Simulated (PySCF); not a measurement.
Intended: C2H6O, charge +1, doublet, at a GFN2-xTB geometry (a state made from the parent by changing its charge; the spin is typed, not shown lowest), M06L/6-31G* (PySCF).

Here is a job for PySCF.
```python
from pyscf import gto, scf, dft

mol = gto.M(
    atom='''
C 
O  1 1.364630
C  2 122.596960 1 1.364630
H  1 1.094256 2 114.839413 3 -0.000001
H  1 1.108555 4 111.176954 2 123.748001
H  1 1.108555 4 111.176955 5 112.503997
H  3 1.094256 2 114.839412 1 0.000001
H  3 1.108555 7 111.176955 2 123.748002
H  3 1.108555 7 111.176955 8 112.503998
''',
    basis='6-31g*',
    charge=1,
    spin=1,
    verbose=4,
)

mf = dft.UKS(mol)
mf.xc = 'm06l'
mf.kernel()
mf.analyze()
```

It wrote (shortened):

```
spin_pop of  2 C 3dxy     -0.00002
spin_pop of  2 C 3dyz     -0.00005
spin_pop of  2 C 3dz^2     0.00006
spin_pop of  2 C 3dxz     -0.00001
spin_pop of  2 C 3dx2-y2   -0.00021
spin_pop of  3 H 1s       -0.02429
spin_pop of  3 H 2s       -0.00028
spin_pop of  4 H 1s        0.07084
spin_pop of  4 H 2s        0.00098
spin_pop of  5 H 1s        0.06879
spin_pop of  5 H 2s        0.00096
spin_pop of  6 H 1s        0.00179
spin_pop of  6 H 2s       -0.00001
spin_pop of  7 H 1s        0.00157
spin_pop of  7 H 2s       -0.00061
spin_pop of  8 H 1s        0.00157
spin_pop of  8 H 2s       -0.00061
 ** Mulliken Spin Density (per atom)  **
spin density of  0 C =     -0.05545
spin density of  1 O =      0.93845
spin density of  2 C =     -0.00370
spin density of  3 H =     -0.02457
spin density of  4 H =      0.07182
spin density of  5 H =      0.06975
spin density of  6 H =      0.00178
spin density of  7 H =      0.00096
spin density of  8 H =      0.00096
 ** Mulliken pop alpha/beta on meta-lowdin orthogonal AOs **
 ** Mulliken pop       alpha | beta **
In total            13.00000 | 12.00000
 ** Mulliken atomic charges   ( Nelec_alpha | Nelec_beta ) **
charge of  0C =      0.02169  (     2.96143      3.01688 )
charge of  1O =      1.19101  (     3.87372      2.93527 )
charge of  2C =     -1.59660  (     3.79645      3.80015 )
charge of  3H =      0.33162  (     0.32191      0.34648 )
charge of  4H =      0.22666  (     0.42258      0.35076 )
charge of  5H =      0.22902  (     0.42036      0.35062 )
charge of  6H =      0.19865  (     0.40157      0.39979 )
charge of  7H =      0.19898  (     0.40099      0.40003 )
charge of  8H =      0.19898  (     0.40099      0.40003 )

WARN: System has nonzero charge 1; the dipole moment is origin-dependent.
Location of origin: [0. 0. 0.]

Dipole moment(X, Y, Z, Debye): 585.84704,  0.00981, -13.32858
```

Q: Why isn't this the intended calculation, and what should change?

A: Distance and angle are swapped in row 3. The run doesn't converge: `SCF not converged.`. Mend: distance first, then angle.
```diff
 O  1 1.364630
-C  2 122.596960 1 1.364630
+C  2 1.364630 1 122.596960
 H  1 1.094256 2 114.839413 3 -0.000001
```
The mended run converges to -154.64026 Eh.
